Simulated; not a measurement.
Lu4+, 67 electrons, occupied as [Xe] 4f13 (the NIST ground configuration). Calculated with a radial shooting solver on a logarithmic mesh with Libxc functionals: Dirac Kohn-Sham, BLYP, spin-unpolarised, spherical densities, point nucleus; open shells are shared between the two j in proportion to 2j + 1.

Normalised radial functions P(r) = r R(r) (large component), r in bohr:

```
   r/bohr * 4d3/2 (the largest magnitude, 1.51, reaches the edge; | marks zero)
 0.002589                             *
 0.003987                             *
 0.006142                             *
 0.009461                             *
  0.01457                             *
  0.02245                             |*
  0.03457                             |  *
  0.05326                             |      *
  0.08203                             |           *
   0.1264                             |               *
   0.1946                             |      *
   0.2998               *             |
   0.4618  *                          |
   0.7113          *                  |
    1.096                       *     |
    1.688                            *|
      2.6                             *
    4.004                             *
    6.168                             *
```

4d3/2: eigenvalue -246.15 eV, 1 radial node at r = 0.229 bohr, <r> = 0.539 bohr, 90 % of the charge inside 0.810 bohr.

Run time: the calculation behind this took 0.17 s of wall time on one thread (processor not recorded).
